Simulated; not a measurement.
Ba47+, 9 electrons, occupied as 2s2 2p5 3d2 (not the ground configuration).

Method: scalar-relativistic Kohn-Sham, SOGGA, spin-polarised, spherical densities, point nucleus; open shells are filled with parallel spins first (spin-orbit coupling, left out, can overturn this in heavy ions); computed with a radial shooting solver on a logarithmic mesh with Libxc functionals.

Energy parts (hartree):
| part | energy |
|---|---|
| total | -2913.9053 |
| kinetic | 3034.5522 |
| electron-nucleus | -6214.3512 |
| Hartree | 319.8433 |
| exchange-correlation | -53.9495 |

Orbitals (lengths in bohr, moments of r in powers of bohr; r(90%) holds 90 % of the orbital's charge):
| orbital | occ. | eigenvalue (hartree) | <r^4> | r(90%) |
|---|---|---|---|---|
| 2s up | 1 | -348.6701 | 0.0002790 | 0.161 |
| 2s down | 1 | -347.5695 | 0.0002784 | 0.161 |
| 2p up | 3 | -330.8730 | 0.0001891 | 0.146 |
| 2p down | 2 | -329.6796 | 0.0001890 | 0.146 |
| 3p up | 0 | -138.0617 | 0.006438 | 0.352 |
| 3p down | 0 | -136.8298 | 0.006487 | 0.352 |
| 3d up | 2 | -131.3093 | 0.004028 | 0.315 |
| 3d down | 0 | -130.0529 | 0.004057 | 0.316 |
| 4d up | 0 | -72.66164 | 0.06060 | 0.613 |
| 4f up | 0 | -71.13272 | 0.03435 | 0.536 |

The highest occupied level is 3d up at -3573.1 eV. The configuration is held as typed, so some empty levels lie below it. The density falls to 0.001 e/bohr^3 at r = 0.64 bohr. Spin moment in Bohr magnetons: 3.

The calculation behind this took 0.13 s of wall time on one thread (processor not recorded).
